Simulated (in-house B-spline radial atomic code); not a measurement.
## Binding energies in Cd³⁺

NIST's tabulated ground configuration is [Kr] 4d9; each binding energy is the energy of the ion with one electron taken from that subshell, relaxed, less that of the parent. All numbers are computed (Dirac-Hartree-Fock, average of configuration; Fermi nucleus of rms radius 4.6087 fm) with an all-electron radial atomic-structure program (B-spline basis), not measured. Energies include first-order Breit, QED and recoil terms.

| subshell | X-ray name | binding energy (eV) | -ε (eV) | relaxation (eV) |
| --- | --- | --- | --- | --- |
| 1s | K | 26757 | 26903.5 | 62.5 |
| 2s | L1 | 4071.2 | 4112.4 | 32.7 |
| 2p1/2 | L2 | 3774.8 | 3819.1 | 36.0 |
| 2p3/2 | L3 | 3585 | 3625.7 | 34.9 |
| 3s | M1 | 819.5 | 833.8 | 13.0 |
| 3p1/2 | M2 | 700.5 | 715.1 | 13.4 |
| 3p3/2 | M3 | 665.8 | 679.4 | 12.9 |
| 4s | N1 | 160.8 | 164.2 | 3.2 |
| 4p1/2 | N2 | 120.9 | 123.8 | 2.8 |
| 4p3/2 | N3 | 115 | 117.7 | 2.6 |
| 4d | N4,5 | 52.36 | 54.08 | 1.73 |

Relaxation = -ε minus the binding energy without Breit, QED and recoil terms.

Emission lines follow as differences of binding energies, with λ = 12398.42 eV·Å / E:

```json
{"line": "K-L3", "holes": "1s → 2p3/2", "energy (eV)": "23172.0", "wavelength (Å)": "0.53506"}
{"line": "K-L2", "holes": "1s → 2p1/2", "energy (eV)": "22982.2", "wavelength (Å)": "0.53948"}
{"line": "K-M3", "holes": "1s → 3p3/2", "energy (eV)": "26091.2", "wavelength (Å)": "0.4752"}
{"line": "L1-M3", "holes": "2s → 3p3/2", "energy (eV)": "3405.4", "wavelength (Å)": "3.6408"}
{"line": "L3-M1", "holes": "2p3/2 → 3s", "energy (eV)": "2765.5", "wavelength (Å)": "4.4832"}
```

(1) What screening constant σ does Moseley's law, E = (3/4)·13.6057 eV·(Z - σ)², need for K-L3?

Moseley's non-relativistic formula needs a falling, then negative, screening constant for heavy elements, because relativity binds the 1s electron more strongly than the formula allows.

(2) What does it cost to remove both a 2p3/2 and a 4d electron?

(3) What does it cost to remove both a 2s and a 4p1/2 electron?

(4) What does it cost to remove both a 3p3/2 and a 3p1/2 electron?

Answers

(1) σ = 0.35.

(2) 3658.1 eV, which is 20.65 eV more than the two single binding energies together.

(3) 4216.1 eV, which is 23.97 eV more than the two single binding energies together.

(4) 1407 eV, which is 40.71 eV more than the two single binding energies together.

Time and hardware: 27 timed runs behind this took 1.4 to 2 s of wall time each (median 1.5 s), on one thread (processor not recorded).
